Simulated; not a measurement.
Task: Method: scalar-relativistic Kohn-Sham, LDA (Slater exchange, Perdew-Wang correlation), spin-polarised, spherical densities, finite nucleus; open shells are filled with parallel spins first (spin-orbit coupling, left out, can overturn this in heavy ions); Fermi nuclear charge, rms radius of each element as measured or else 0.836 A^(1/3) + 0.57 fm; computed with a radial shooting solver on a logarithmic mesh with Libxc functionals. Response by self-consistent Sternheimer equations with the Hartree and adiabatic LDA kernel, the relativistic mass of each level held fixed and spin-orbit coupling left out. For heavy and open-shell atoms this level of theory can miss by tens of per cent. Rank Hf2+, Au3+, Be+, Nd, Cf3+, Si3+ (NIST ground configurations) by static dipole polarisability, largest first.

Result: Nd 188.8, Be+ 21.20, Hf2+ 15.43, Cf3+ 7.644, Si3+ 6.556, Au3+ 6.119 bohr^3.

Timing: 6 timed runs behind this took 0.28 to 4.1 s of wall time each (median 3.2 s), on one thread (processor not recorded).
